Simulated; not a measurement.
I+, 52 electrons, occupied as [Kr] 4d10 5s2 5p4 (the NIST ground configuration). Calculated with a radial shooting solver on a logarithmic mesh with Libxc functionals: scalar-relativistic Kohn-Sham, AM05, spin-unpolarised, spherical densities, point nucleus.

Local quantities along the radius. ELF = 1/(1 + alpha^2) is the electron localisation function; alpha = (tau - tau_W)/tau_unif compares the Pauli kinetic energy density with that of the uniform gas; -r V(r) is the screened charge that the Kohn-Sham potential presents (atomic units); s = |grad rho|/(2 (3 pi^2)^(1/3) rho^(4/3)) is the reduced gradient; 4 pi r^2 rho is in e/bohr. tau is taken from the large components.

| r (bohr) | ELF | alpha | -r V(r) | s | 4 pi r^2 rho |
|---|---|---|---|---|---|
| 0.0009448 | 0.999 | 0.02354 | 52.75 | 0.8121 | 1.766 |
| 0.00126 | 0.999 | 0.02349 | 52.66 | 0.7068 | 2.905 |
| 0.001667 | 0.999 | 0.02403 | 52.55 | 0.6320 | 4.663 |
| 0.002224 | 0.999 | 0.02537 | 52.39 | 0.5777 | 7.475 |
| 0.002966 | 0.999 | 0.02782 | 52.19 | 0.5420 | 11.75 |
| 0.003924 | 0.999 | 0.03182 | 51.92 | 0.5227 | 17.78 |
| 0.005234 | 0.999 | 0.03866 | 51.56 | 0.5172 | 26.32 |
| 0.006981 | 0.997 | 0.05050 | 51.09 | 0.5262 | 37.21 |
| 0.009237 | 0.995 | 0.07149 | 50.48 | 0.5501 | 49.17 |
| 0.01232 | 0.987 | 0.1144 | 49.69 | 0.5922 | 60.64 |
| 0.01643 | 0.958 | 0.2096 | 48.67 | 0.6517 | 67.85 |
| 0.02174 | 0.845 | 0.4282 | 47.43 | 0.7124 | 68.13 |
| 0.029 | 0.543 | 0.9166 | 45.85 | 0.7134 | 62.95 |
| 0.03837 | 0.326 | 1.437 | 43.97 | 0.5464 | 60.00 |
| 0.05117 | 0.416 | 1.185 | 41.68 | 0.3197 | 67.83 |
| 0.06825 | 0.676 | 0.6928 | 38.95 | 0.2999 | 83.51 |
| 0.0903 | 0.746 | 0.5831 | 35.88 | 0.4181 | 88.43 |
| 0.1204 | 0.522 | 0.9577 | 32.33 | 0.5193 | 74.01 |
| 0.1606 | 0.325 | 1.443 | 28.45 | 0.3410 | 63.14 |
| 0.2126 | 0.586 | 0.8399 | 24.49 | 0.2234 | 71.91 |
| 0.2835 | 0.764 | 0.5556 | 20.43 | 0.4137 | 69.52 |
| 0.3781 | 0.483 | 1.034 | 16.58 | 0.6950 | 40.22 |
| 0.5003 | 0.209 | 1.948 | 13.07 | 0.3654 | 24.31 |
| 0.6673 | 0.693 | 0.6659 | 9.820 | 0.2431 | 28.10 |
| 0.89 | 0.726 | 0.6140 | 7.028 | 0.5318 | 22.51 |
| 1.178 | 0.402 | 1.220 | 4.959 | 0.7885 | 10.99 |
| 1.571 | 0.304 | 1.513 | 3.512 | 0.6638 | 5.524 |
| 2.095 | 0.669 | 0.7036 | 2.635 | 0.7071 | 3.650 |
| 2.772 | 0.715 | 0.6321 | 2.047 | 1.202 | 1.801 |
| 3.697 | 0.385 | 1.264 | 1.618 | 2.418 | 0.4789 |
| 4.93 | 0.052 | 4.271 | 1.369 | 5.887 | 0.06173 |
| 6.524 | 0.002 | 23.81 | 1.222 | 18.38 | 0.003572 |

On this mesh the ELF has minima near r = 0.038, 0.16, 0.50, 1.4 bohr, which separate the shells, and maxima near 0.090 (0.75), 0.28 (0.76), 0.77 (0.77), 2.4 (0.74).

Run time: the calculation behind this needed 0.15 s of wall time on one thread (processor not recorded).
